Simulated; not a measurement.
Consider the ligand exchange at the Si–Cl bond: chlorotrimethylsilane + NH₃ → `C[Si](C)(C)N` + HCl.

Isolated molecules relaxed with PBE0-D4/def2-TZVP; ΔE leaves out vibrations. CCSD(T)/CBS is the MP2 limit (def2-TZVPP, def2-QZVPP) plus CCSD(T) − MP2 in def2-TZVPP, frozen cores. This one scheme is used for every species. Functionals use def2-TZVPP. B3LYP here is the variant with VWN-RPA as its local correlation; programs differ in this. HSE06 is defined as in plane-wave codes. Each species was taken in one conformer, which may not be the lowest.

```json
{"level": "LDA (SPW92)", "ΔE (kcal/mol)": "14.4", "difference from CCSD(T)/CBS": "-1.0"}
{"level": "PBE-D4", "ΔE (kcal/mol)": "16.1", "difference from CCSD(T)/CBS": "0.7"}
{"level": "revPBE-D4", "ΔE (kcal/mol)": "15.8", "difference from CCSD(T)/CBS": "0.4"}
{"level": "r2SCAN-D4", "ΔE (kcal/mol)": "16.1", "difference from CCSD(T)/CBS": "0.7"}
{"level": "B97M-V", "ΔE (kcal/mol)": "16.4", "difference from CCSD(T)/CBS": "1.0"}
{"level": "PBE0-D4", "ΔE (kcal/mol)": "16.1", "difference from CCSD(T)/CBS": "0.7"}
{"level": "B3LYP-D4", "ΔE (kcal/mol)": "15.3", "difference from CCSD(T)/CBS": "-0.1"}
{"level": "r2SCANh-D4", "ΔE (kcal/mol)": "16.1", "difference from CCSD(T)/CBS": "0.7"}
{"level": "r2SCAN0-D4", "ΔE (kcal/mol)": "16.0", "difference from CCSD(T)/CBS": "0.6"}
{"level": "HSE06-D4", "ΔE (kcal/mol)": "16.2", "difference from CCSD(T)/CBS": "0.8"}
{"level": "BHLYP-D4", "ΔE (kcal/mol)": "15.5", "difference from CCSD(T)/CBS": "0.1"}
{"level": "CAM-B3LYP-D4", "ΔE (kcal/mol)": "14.5", "difference from CCSD(T)/CBS": "-0.9"}
{"level": "ωB97X-V", "ΔE (kcal/mol)": "15.5", "difference from CCSD(T)/CBS": "0.1"}
{"level": "ωB97M-V", "ΔE (kcal/mol)": "15.5", "difference from CCSD(T)/CBS": "0.1"}
{"level": "B2PLYP", "ΔE (kcal/mol)": "15.3", "difference from CCSD(T)/CBS": "-0.1"}
{"level": "PBE-QIDH", "ΔE (kcal/mol)": "15.9", "difference from CCSD(T)/CBS": "0.5"}
{"level": "revPBE", "ΔE (kcal/mol)": "16.6", "difference from CCSD(T)/CBS": "1.2"}
{"level": "BLYP", "ΔE (kcal/mol)": "15.2", "difference from CCSD(T)/CBS": "-0.2"}
{"level": "r2SCAN", "ΔE (kcal/mol)": "16.1", "difference from CCSD(T)/CBS": "0.7"}
{"level": "PBE0", "ΔE (kcal/mol)": "16.1", "difference from CCSD(T)/CBS": "0.7"}
{"level": "B3LYP", "ΔE (kcal/mol)": "15.2", "difference from CCSD(T)/CBS": "-0.2"}
{"level": "r2SCANh", "ΔE (kcal/mol)": "16.1", "difference from CCSD(T)/CBS": "0.7"}
{"level": "r2SCAN0", "ΔE (kcal/mol)": "16.1", "difference from CCSD(T)/CBS": "0.7"}
{"level": "HSE06", "ΔE (kcal/mol)": "16.1", "difference from CCSD(T)/CBS": "0.7"}
{"level": "BHLYP", "ΔE (kcal/mol)": "15.2", "difference from CCSD(T)/CBS": "-0.2"}
{"level": "CAM-B3LYP", "ΔE (kcal/mol)": "14.4", "difference from CCSD(T)/CBS": "-1.0"}
{"level": "LC-ωPBE", "ΔE (kcal/mol)": "15.2", "difference from CCSD(T)/CBS": "-0.2"}
{"level": "RPA@PBE/def2-TZVPP", "ΔE (kcal/mol)": "13.8", "difference from CCSD(T)/CBS": "-1.6"}
{"level": "HF/def2-SVP", "ΔE (kcal/mol)": "16.2", "difference from CCSD(T)/CBS": "0.8"}
{"level": "MP2/def2-SVP", "ΔE (kcal/mol)": "15.4", "difference from CCSD(T)/CBS": "0.0"}
{"level": "CCSD(T)/def2-SVP", "ΔE (kcal/mol)": "14.8", "difference from CCSD(T)/CBS": "-0.6"}
{"level": "HF/def2-TZVPP", "ΔE (kcal/mol)": "15.6", "difference from CCSD(T)/CBS": "0.2"}
{"level": "MP2/def2-TZVPP", "ΔE (kcal/mol)": "15.6", "difference from CCSD(T)/CBS": "0.2"}
{"level": "CCSD(T)/def2-TZVPP", "ΔE (kcal/mol)": "14.5", "difference from CCSD(T)/CBS": "-0.9"}
{"level": "HF/def2-QZVPP", "ΔE (kcal/mol)": "15.5", "difference from CCSD(T)/CBS": "0.1"}
{"level": "MP2/def2-QZVPP", "ΔE (kcal/mol)": "16.0", "difference from CCSD(T)/CBS": "0.6"}
{"level": "SCS-MP2/def2-QZVPP", "ΔE (kcal/mol)": "15.5", "difference from CCSD(T)/CBS": "0.1"}
{"level": "HF/CBS(def2)", "ΔE (kcal/mol)": "15.4", "difference from CCSD(T)/CBS": "0.0"}
{"level": "MP2/CBS(def2)", "ΔE (kcal/mol)": "16.4", "difference from CCSD(T)/CBS": "1.0"}
{"level": "CCSD/CBS(def2)", "ΔE (kcal/mol)": "15.2", "difference from CCSD(T)/CBS": "-0.2"}
{"level": "CCSD(T)/CBS", "ΔE (kcal/mol)": "15.4", "difference from CCSD(T)/CBS": "0"}
```

Largest T1 diagnostic among the species: 0.009.

Leaving LDA and LC-ωPBE aside and taking each functional with its dispersion term where it has one, the values spread over 1.9 kcal/mol, from CAM-B3LYP-D4 to B97M-V. LDA lies −1.7 kcal/mol from PBE without D4.

CCSD(T)/CBS has its own doubt, a few kJ/mol and more with outer-core shells, so smaller differences from it don't rank the levels.

Wall-clock times of runs on species here (2 to 16 atoms): revPBE-D4/def2-TZVPP single point (4 runs), 0.2 to 3 s each on 2 to 8 threads; BHLYP-D4/def2-TZVPP single point (4 runs), 0.25 to 5 s each on 2 to 8 threads; r2SCAN0-D4/def2-TZVPP single point (4 runs), 0.55 to 8 s each on 2 to 8 threads; B97M-V/def2-TZVPP single point (4 runs), 0.7 to 12 s each on 2 to 8 threads; CCSD(T)/def2-QZVPP single point (2 runs), 0.95 to 10 s each on 2 threads; CCSD(T)/def2-TZVPP single point (4 runs), 0.25 s to 16 min each on 2 to 8 threads. They ran on various AMD EPYC and Arm Neoverse processors (where recorded). Some hosts were shared, and the program was a development build.
